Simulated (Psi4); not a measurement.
C2H5S (SMILES C[CH]S), doublet, geometry from GFN2-xTB.

The Psi4 input:
```
memory 2 GB

molecule mol {
0 2
C     1.532999    0.714509   -0.079825
C     0.060960    0.703789   -0.227148
S    -0.805172   -0.736694    0.183518
H    -2.028457   -0.249353   -0.032406
H    -0.412016    1.361714   -0.934643
H     1.879380    1.727720    0.127027
H     1.836955    0.060930    0.735667
H     2.043143    0.376296   -0.990087
}

set {
  basis 3-21g
  reference uhf
  freeze_core true
}

energy('ccsd')
print_variables()
```

### Question
Predict the total energy from CCSD/3-21G in Psi4 1.11.

### Answer
-473.971331 Ha

### Question
Estimate the SCF-reference <S^2> that CCSD/3-21G returns for this input.

### Answer
0.764

### Question
What nuclear repulsion energy does CCSD/3-21G give?

### Answer
100.2777 Eh

### Question
What is the computed number of basis functions (CCSD/3-21G)?

### Answer
41

### Question
What coupled-cluster correlation energy (without the perturbative part) does CCSD/3-21G give?

### Answer
-0.2577 Eh

### Question
Estimate the MP2 correlation energy that CCSD/3-21G returns for this input.

### Answer
-0.2205 Eh

These values belong to the state on which the SCF converged, which isn't shown to be the lowest.
